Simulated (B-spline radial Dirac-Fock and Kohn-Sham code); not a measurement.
## Characteristic X-ray lines: Ds¹⁶⁺

System: Ds¹⁶⁺, 1s2 2s2 2p6 3s2 3p6 3d10 4s2 4p6 4d10 4f14 5s2 5p6 5d10 5f8 6s2 6p6 (tabulated as the ground configuration, which this calculation does not bear out).

The computed values come from a B-spline atomic structure program: relaxed Dirac-Fock hole states (ΔSCF) with Breit and QED corrections and a finite nucleus. A line energy is the difference of two single-hole energies; the list is a selection of electric-dipole transitions between resolved j subshells. Correlation and solid-state effects are left out.

```tsv
line	energy (eV)	wavelength (Å)
K-P3	181713.8	0.068230
K-P2	181658.4	0.068251
K-O3	181267.5	0.068398
K-O2	181076.5	0.068471
K-N3	179760.5	0.068972
K-N2	179092.5	0.069229
K-M3	174626.4	0.071000
K-M2	172285.9	0.071964
K-L3	155590.4	0.079686
K-L2	145936.5	0.084958
L1-P3	36852.9	0.33643
L1-P2	36797.5	0.33694
L1-O3	36406.6	0.34055
L1-O2	36215.6	0.34235
L2-P1	35674.9	0.34754
L2-O4	35495.2	0.34930
L2-O1	35030.3	0.35393
L1-N3	34899.7	0.35526
L1-N2	34231.7	0.36219
L2-N4	34198.9	0.36254
L2-N1	32913.0	0.37670
L1-M3	29765.5	0.41654
L2-M4	29458.1	0.42088
L1-M2	27425.1	0.45208
L3-P1	26021.0	0.47648
L3-O5	25870.1	0.47926
L2-M1	25844.4	0.47973
L3-O4	25841.3	0.47979
L3-O1	25376.4	0.48858
L3-N5	24655.3	0.50287
```
